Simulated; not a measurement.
Two members of one family (AlF3 adduct), computed with an electronic-structure code in the gas phase. The two geometries come from different levels. Binding counts from free atoms in the multiplicity of their measured ground term, without zero-point energy. A dash marks a value that wasn't run or was left out as unsound. The structures are stationary points that may keep the symmetry of their start. Remarks come from the PBE and PBE0 runs and from stability tests at other levels; not every state was tested. HOMO above LUMO (over both spins in singlets and doublets, within one spin in higher multiplets; at PBE or PBE0), or a gap under 0.15 eV within one spin, warns that the state may not be the lowest or that an electron is smeared out.

First: Al(PMe2H)F3 (singlet, charge 0, PBE0-D4/def2-SVP geometry).

```
atom   x (Å)   y (Å)   z (Å)
 Al1   1.289   0.479  -1.662
  P2   0.333   0.111   0.535
  C3  -1.167   1.129   0.698
  C4  -0.204  -1.627   0.629
  H5   1.038   0.326   1.744
  H6  -0.880   2.190   0.737
  H7  -1.757   0.868   1.587
  H8  -1.760   0.968  -0.214
  H9  -0.797  -1.825  -0.276
 H10   0.682  -2.277   0.607
 H11  -0.800  -1.835   1.528
 F12  -0.183   0.028  -2.342
 F13   2.527  -0.629  -1.807
 F14   1.679   2.095  -1.762
```

```csv
level,HOMO (eV),LUMO (eV),gap (eV),vertical IE (eV),binding per atom (eV)
PBE-D4/def2-SVP,-7.29,-0.65,6.64,–,4.05
PBE-D4/def2-TZVP,-7.45,-0.99,6.46,10.34,4.04
PBE-D4/def2-TZVPD,-7.51,-1.24,6.26,–,4.04
r2SCAN-D4/def2-TZVP,-7.76,-0.68,7.08,–,4.01
PBE0-D4/def2-TZVP,-8.82,-0.11,8.71,10.83,3.98
```

Second: Al(OPMe3)F3 (singlet, charge 0, PBE-D4/def2-SVP geometry).

```xyz
18

Al    1.6687   -1.8693   -0.7835
O     0.8004   -0.9911    0.6038
P    -0.1924    0.1902    0.3569
C     0.6316    1.5985   -0.4284
C    -0.8327    0.7089    1.9695
C    -1.5813   -0.3122   -0.6912
H    -0.0676    2.4428   -0.5842
H     1.0117    1.2169   -1.3981
H     1.4821    1.9183    0.2034
H     0.0171    1.0202    2.6086
H    -1.5465    1.5488    1.8614
H    -1.3384   -0.1522    2.4471
H    -1.1302   -0.6231   -1.6556
H    -2.0915   -1.1775   -0.2257
H    -2.2988    0.5184   -0.8408
F     3.3215   -1.6652   -0.5457
F     1.0586   -0.9243   -2.0887
F     1.0875   -3.4481   -0.8087
```

Problem. Estimate the same table for the second.

Solution. 
```json
{"level": "PBE-D4/def2-SVP", "HOMO (eV)": "-7.19", "LUMO (eV)": "-0.52", "gap (eV)": "6.67", "vertical IE (eV)": "–", "binding per atom (eV)": "4.26"}
{"level": "PBE-D4/def2-TZVP", "HOMO (eV)": "-7.64", "LUMO (eV)": "-0.88", "gap (eV)": "6.75", "vertical IE (eV)": "10.55", "binding per atom (eV)": "4.26"}
{"level": "PBE-D4/def2-TZVPD", "HOMO (eV)": "-7.73", "LUMO (eV)": "-1.27", "gap (eV)": "6.46", "vertical IE (eV)": "–", "binding per atom (eV)": "4.26"}
{"level": "r2SCAN-D4/def2-TZVP", "HOMO (eV)": "-8.09", "LUMO (eV)": "-0.42", "gap (eV)": "7.67", "vertical IE (eV)": "–", "binding per atom (eV)": "4.22"}
{"level": "PBE0-D4/def2-TZVP", "HOMO (eV)": "-9.48", "LUMO (eV)": "-0.03", "gap (eV)": "9.44", "vertical IE (eV)": "11.33", "binding per atom (eV)": "4.18"}
```

Remarks: gap within one spin near zero at PBE or PBE0 (+1 doublet).

Wall time of the runs: PBE-D4/def2-SVP single point (3 runs, 14 to 18 atoms), 2.7 to 9 s each; PBE-D4/def2-TZVPD single point (3 runs, 14 to 18 atoms), 9.5 to 24 s each; PBE-D4/def2-TZVP single point (6 runs, 14 to 18 atoms), 4.9 to 47 s each; PBE0-D4/def2-SVP relaxation (14 atoms), 29 s; PBE-D4/def2-SVP relaxation (18 atoms), 32 s; r2SCAN-D4/def2-TZVP single point (4 runs, 14 to 18 atoms), 8.5 s to 1.7 min each; PBE0-D4/def2-TZVP single point (6 runs, 14 to 18 atoms), 9 to 75 s each. They ran on 4 threads of Intel Xeon at 2.5 GHz. Launch command: `dft run in.yaml --threads 4 --pin off --events-out ev --progress --plain --max-ram 4787MiB`. The times give a sense of scale, and aren't a controlled comparison. The hosts were shared with other jobs. The program was a development build.
